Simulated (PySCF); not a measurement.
Al(H)(OH)2(AsH3) (AlAsH₆O₂), SMILES [AsH3].[OH][AlH][OH] (of its parts, which are bonded in the computed structure), neutral, multiplicity 1.

Geometry optimised at PBE-D3(BJ)/def2-SVP. The structure was generated by enumeration; whether it is a known compound was not checked. The values are those of a single conformer.

These are PBE-D3(BJ)/def2-SVP (PySCF) values and carry that method's errors.

Frequencies are harmonic and unscaled.

| mode | ν (cm⁻¹) | IR (km/mol) | moving atoms (share of kinetic energy) |
|---|---|---|---|
| 1 | 66 | 1.9 | O 68 %, H 17 % |
| 2 | 99 | 6.6 | O 47 %, H 31 %, As 18 % |
| 3 | 129 | 0.3 | H 78 %, O 12 % |
| 4 | 161 | 6.2 | Al 48 %, H 38 %, As 13 % |
| 5 | 219 | 35.7 | O 46 %, H 36 %, Al 17 % |
| 6 | 259 | 66.7 | H 90 % |
| 7 | 266 | 9.8 | H 73 %, O 13 %, Al 9 % |
| 8 | 303 | 63.3 | H 61 %, Al 18 %, O 17 % |
| 9 | 321 | 74.2 | H 92 % |
| 10 | 536 | 256.8 | H 92 % |
| 11 | 562 | 153.1 | H 89 % |
| 12 | 609 | 147.6 | H 68 %, O 31 % |
| 13 | 674 | 71.5 | H 76 %, O 22 % |
| 14 | 746 | 63.1 | O 51 %, Al 25 %, H 24 % |
| 15 | 867 | 120.3 | Al 48 %, O 41 %, H 11 % |
| 16 | 890 | 49.5 | H 95 % |
| 17 | 974 | 13.6 | H 99 % |
| 18 | 976 | 10.2 | H 99 % |
| 19 | 1893 | 166.6 | H 96 % |
| 20 | 2146 | 153.3 | H 99 % |
| 21 | 2199 | 48.2 | H 99 % |
| 22 | 2215 | 46.0 | H 99 % |
| 23 | 3794 | 55.0 | H 94 % |
| 24 | 3814 | 62.0 | H 94 % |
